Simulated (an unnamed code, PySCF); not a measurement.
Energy difference 2 R1 → P1, each structure at its B3LYP-D3(BJ)/def2-TZVP stationary point, reached from a drawn start (curvature not checked).
R1, CoI2 (SMILES [I][Co][I]) (charge 0, multiplicity 4):
```xyz
3

Co     0.00001     0.00008    -0.00236
I      2.43101    -0.00370     0.00963
I     -2.43102     0.00362    -0.00727
```
P1, Co2I4 (SMILES [I][Co]1[I][Co]([I])[I]1) (charge 0, multiplicity 7):
```csv
atom,x (Å),y (Å),z (Å)
Co,1.7186,0.0039,-0.0125
Co,-1.7186,-0.0047,-0.0030
I,-0.0051,2.0057,-0.0261
I,0.0051,-2.0065,0.0028
I,4.1707,0.0124,0.0137
I,-4.1707,-0.0107,0.0250
```

```csv
level,reaction energy (kJ/mol),cost
HF/def2-SVP,-91.6,-
HF/def2-TZVPP,-86.8,-
HF/def2-QZVPP,-85.5,-
SVWN5/def2-TZVPP,-197.2,×0.7
PBE/def2-TZVPP,-126.6,×1
PBE-D3(BJ)/def2-TZVPP,-142.5,×1
PBE-D4/def2-TZVPP,-144.6,×1
BLYP/def2-TZVPP,-90.1,×1
BLYP-D3(BJ)/def2-TZVPP,-129.9,×1
BLYP-D4/def2-TZVPP,-125.4,×1
revPBE/def2-TZVPP,-104.1,×1
revPBE-D3(BJ)/def2-TZVPP,-136.5,×1
revPBE-D4/def2-TZVPP,-135.4,×1
B3LYP/def2-TZVPP,-96.1,×2
B3LYP-D3(BJ)/def2-TZVPP,-130.1,×2
B3LYP-D4/def2-TZVPP,-126.0,×2
PBE0/def2-TZVPP,-126.5,×1
PBE0-D3(BJ)/def2-TZVPP,-143.6,×1
PBE0-D4/def2-TZVPP,-142.9,×1
BHLYP/def2-TZVPP,-107.0,×2
BHLYP-D3(BJ)/def2-TZVPP,-138.3,×2
BHLYP-D4/def2-TZVPP,-138.8,×2
CAM-B3LYP/def2-TZVPP,-111.2,×2
CAM-B3LYP-D3(BJ)/def2-TZVPP,-132.5,×2
CAM-B3LYP-D4/def2-TZVPP,-129.5,×2
wB97X-V/def2-TZVPP,-142.5,×5
B2PLYP/def2-TZVPP,-113.6,×4
B2PLYP-D3(BJ)/def2-TZVPP,-133.5,×4
B2PLYP-D4/def2-TZVPP,-126.6,×4
MP2/def2-SVP,-124.8,-
MP2/def2-TZVPP,-131.7,×3
MP2/def2-QZVPP,-137.8,×5
"MP2/CBS(def2-TZVPP, def2-QZVPP)",-143.2,×8
SCS-MP2/def2-SVP,-115.8,-
SCS-MP2/def2-TZVPP,-120.9,-
SCS-MP2/def2-QZVPP,-126.1,-
CCSD/def2-SVP,-115.1,-
CCSD(T)/def2-SVP,-117.2,×1
"MP2/CBS(def2-TZVPP, def2-QZVPP) + ΔCCSD(T)/def2-SVP",-135.7,×9
```

P less R. No zero-point or thermal terms; open shells are unrestricted; no spin–orbit coupling. The spin states of the d-block species are the ones drawn and need not be the lowest.

Correlated levels freeze the cores. In cc and def2 sets filled d and f shells under p-block atoms count as core. CBS(a, b) extrapolates the correlation energy as X⁻³ and adds the Hartree–Fock energy of set b.

Codes used: the unnamed code with Gaussian orbitals; PySCF for the D3/D4 terms. All values are computed, each at the level named. Elements past Kr take the def2 small-core potentials, without spin–orbit coupling.

Costs are rough ratios of core time to PBE/def2-TZVPP (about 9 min over the structures, on one shared machine); a dash marks a level with no comparable run of its own.
